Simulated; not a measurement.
## Ligand exchange: C4H10O + Cd(CH3)(OH) → C3H8O2 + Cd(CH3)2

Gas-phase species: C4H10O (2-methyl-1-propanol) `CC(C)CO`, singlet; Cd(CH3)(OH), singlet; C3H8O2 (1,2-propanediol) `CC(O)CO`, singlet; Cd(CH3)2 (dimethylcadmium), singlet. The partners trade CH3 for OH: C–CH3 and Cd–OH bonds give way to C–OH and Cd–CH3.

Shapes, held fixed at every level: PBE0-D4/def2-TZVP. Flexible molecules stand in one conformer, not always the lowest. Programs: an electronic-structure code. Electronic energies: no zero-point or thermal term.

**Question.** Estimate ΔE of this reaction.

**Answer.** The highest level, CCSD(T)/def2-TZVPP, gives ΔE = +59.8 kJ/mol; the levels span +57.8 to +62.7. The column of differences is taken from that level and isn't an error. No measured value is set beside it here. For atoms past krypton def2 sets carry core potentials with scalar relativity. Outer-core shells of Cd are correlated, in sets that cover them unevenly.

```csv
level,kind,ΔE (kJ/mol),less CCSD(T)/def2-TZVPP
HF/def2-TZVPP,Hartree–Fock,+58.9,-0.9
PBE-D4/def2-TZVPP,GGA,+60.5,+0.7
r2SCAN-D4/def2-TZVPP,meta-GGA,+62.7,+2.9
PBE0-D4/def2-TZVPP,global hybrid,+57.8,-2.0
B2PLYP/def2-TZVPP,double hybrid,+62.5,+2.7
CCSD/def2-TZVPP,coupled cluster or CI,+60.0,+0.2
CCSD(T)/def2-TZVPP,coupled cluster or CI,+59.8,0.0
```

Time and hardware: 21 timed runs behind this (inputs of 7 to 15 atoms) took 1.2 s to 6.7 min of wall time each (median 2.6 s), on 4 threads of Arm Neoverse V2 or Intel Xeon Platinum 8488C (where recorded). Some hosts were shared, so the times are rough. The program was a development build.
